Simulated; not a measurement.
Species: H$_{2}$BS, SMILES `[BH-]S` (charge -1, multiplicity 3).

Give a relaxed geometry from PBE0-D3(BJ)/def2-TZVPD run with an electronic-structure code.

Several could match; the one computed here: the end point of this relaxation (other conformers can exist; outside a Z-matrix the atoms follow the SMILES, hydrogens last).
Cartesian coordinates (Å) in one orientation:
```xyz
4

B     -0.836     0.244     0.317
S      0.853     0.573    -0.319
H     -1.672    -0.429    -0.238
H      1.655    -0.388     0.239
```
